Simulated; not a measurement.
Input for the program:
Input:
```yaml
crystal:
  periodic: [false, false, false]
  atoms:
    - {symbol: P, position_ang: [-0.00000000, -0.00000000, -1.02175380]}
    - {symbol: P, position_ang: [0.00000000, 0.00000000, 1.02175380]}
basis:
  gaussian:
    orbitals: 6-31G__.json
hamiltonian:
  xc: {name: BHLYP}
magnetization: {spin_polarized: true, initial_magnetization: 2}
accuracy: high
```
The basis file holds 6-31G** in the JSON format of the Basis Set Exchange.

Problem. What does this run give for the <S^2>, total energy, number of basis functions?

Solution. 
```json
{
 "<S^2>": "2.008",
 "total_energy": "-682.5650 Eh",
 "number_of_basis_functions": "38"
}
```
